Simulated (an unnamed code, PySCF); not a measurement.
Molecule: CsCl (charge 0, singlet). SMILES: [Cl-].[Cs+]
Geometry from a B3LYP-D3(BJ)/def2-TZVP (unnamed code) optimisation:
```xyz
2

Cs     0.0000     0.0000    -0.6988
Cl     0.0000     0.0000     2.2608
```
Charge 0, spin multiplicity 1.

Quantity: vertical triplet-singlet gap, E(triplet) - E(singlet), in eV. Set-up: each state is the SCF solution reached for its charge and spin; LANL2DZ with its own core potentials from Na on; UHF or UKS for open shells; no spin-orbit coupling; 6-31G* and kin with 6d, 5d where marked; def2 sets with scalar-relativistic core potentials past Kr; STO-3G and 3-21G all-electron and non-relativistic; valence correlation only (noble-gas shells and the d and f shells of earlier blocks; the outer core of K, Ca and congeners matters and is frozen too). First-principles rows: single points at B3LYP-D3(BJ) geometries (unnamed code). Levels can end on unlike triplets.

```tsv
level	program	vertical triplet-singlet gap, E(triplet) - E(singlet) (eV)
HF/6-31G* with LANL2DZ past Ar	unnamed code	3.56
PBE/6-31G* with LANL2DZ past Ar	unnamed code	4.16
B3LYP/3-21G	unnamed code	4.16
B3LYP/6-31G* with LANL2DZ past Ar	unnamed code	4.16
M06-2X/6-31G* with LANL2DZ past Ar (5d)	PySCF	4.34
MP2/6-31G* with LANL2DZ past Ar	unnamed code	4.17
wB97X-V/def2-TZVPD	unnamed code	5.00
```

No value to compare with is used here. The 6 habitual levels span 3.56 (HF/6-31G* with LANL2DZ past Ar) to 4.34 eV (M06-2X/6-31G* with LANL2DZ past Ar (5d)); wB97X-V/def2-TZVPD gives 5.00.

The levels are drawn from those run, B3LYP/6-31G* more often than the rest, none by its result; runs whose electronic state is in doubt are left out.
